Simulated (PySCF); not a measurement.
## One molecule, a ladder of functionals, a line

Molecule: SMILES [NH2+]1[BH2-]COC1, C2H8BNO.

Molfile (atoms numbered from 1):
```
C2H8BNO
     RDKit          3D

 13 13  0  0  0  0  0  0  0  0999 V2000
   -0.0910   -1.1620   -0.1831 B   0  0  0  0  0  0  0  0  0  0  0  0
    1.2963   -0.3046   -0.3612 C   0  0  0  0  0  0  0  0  0  0  0  0
    0.8986    1.0861   -0.4098 O   0  0  0  0  0  0  0  0  0  0  0  0
   -0.1838    1.2265    0.4030 C   0  0  0  0  0  0  0  0  0  0  0  0
   -1.1058    0.1165    0.0455 N   0  0  0  0  0  0  0  0  0  0  0  0
   -0.1490   -1.8415    0.8342 H   0  0  0  0  0  0  0  0  0  0  0  0
   -0.4811   -1.7553   -1.1783 H   0  0  0  0  0  0  0  0  0  0  0  0
    1.8495   -0.4983   -1.2909 H   0  0  0  0  0  0  0  0  0  0  0  0
    2.0039   -0.4329    0.4799 H   0  0  0  0  0  0  0  0  0  0  0  0
   -0.6469    2.2138    0.2457 H   0  0  0  0  0  0  0  0  0  0  0  0
    0.0476    1.0935    1.4807 H   0  0  0  0  0  0  0  0  0  0  0  0
   -1.8109   -0.0704    0.7576 H   0  0  0  0  0  0  0  0  0  0  0  0
   -1.5859    0.3270   -0.8299 H   0  0  0  0  0  0  0  0  0  0  0  0
  1  2  1  0
  2  3  1  0
  3  4  1  0
  4  5  1  0
  5  1  1  0
  1  6  1  0
  1  7  1  0
  2  8  1  0
  2  9  1  0
  4 10  1  0
  4 11  1  0
  5 12  1  0
  5 13  1  0
M  CHG  2   1  -1   5   1
M  END
```

GIAO shieldings (ppm, equivalent atoms averaged) in PySCF 2.14.0 with density-fitted response routines on the PBE0-D3(BJ)/def2-SVP geometry, basis pcSseg-2, gas phase, non-relativistic:

| functional | exact exchange (%) | σ(B1) | σ(C4) | σ(C2) | σ(O3) |
| --- | --- | --- | --- | --- | --- |
| BLYP | 0 | 111.1 | 90.6 | 102.2 | 244.5 |
| BP86 | 0 | 114.6 | 95.4 | 107.7 | 251.5 |
| PBE | 0 | 114.4 | 95.6 | 107.6 | 249.6 |
| B3LYP | 20 | 114.7 | 97.1 | 109.0 | 260.1 |
| mPW1PW91 | 25 | 118.2 | 102.4 | 114.8 | 267.7 |
| BHandHLYP | 50 | 119.5 | 105.8 | 117.6 | 278.8 |
| HF | 100 | 127.1 | 119.5 | 130.6 | 304.5 |

Task: Fit each shielding as a line in the percentage of exact exchange.

Result: σ(B1) = 113.3 + 0.14 x (rms 1.3 ppm); σ(C4) = 93.8 + 0.26 x (rms 1.9 ppm); σ(C2) = 105.9 + 0.25 x (rms 2.1 ppm); σ(O3) = 249.5 + 0.56 x (rms 2.7 ppm). The functionals also differ in their semilocal parts, which the line can't hold; Hartree–Fock has no correlation at all.

Task: What does the line predict for PBE0 (25 %), and what does the run give?

Result: σ(B1): 116.8 predicted, 118.6 computed; σ(C4): 100.3 predicted, 103.1 computed; σ(C2): 112.2 predicted, 115.5 computed; σ(O3): 263.5 predicted, 267.9 computed ppm.

Cost: 8 timed runs behind this (inputs of 13 atoms) took 19 to 56 s of wall time each (median 37 s), on one thread of Arm Neoverse V1. For example: HF/pcSseg-2 NMR shielding, 19 s; BHandHLYP/pcSseg-2 NMR shielding, 32 s; mPW1PW91/pcSseg-2 NMR shielding, 33 s; B3LYP/pcSseg-2 NMR shielding, 42 s; PBE/pcSseg-2 NMR shielding, 56 s; BLYP/pcSseg-2 NMR shielding, 56 s. Each time covers all that its run computed. The hosts were shared, so the times are rough.
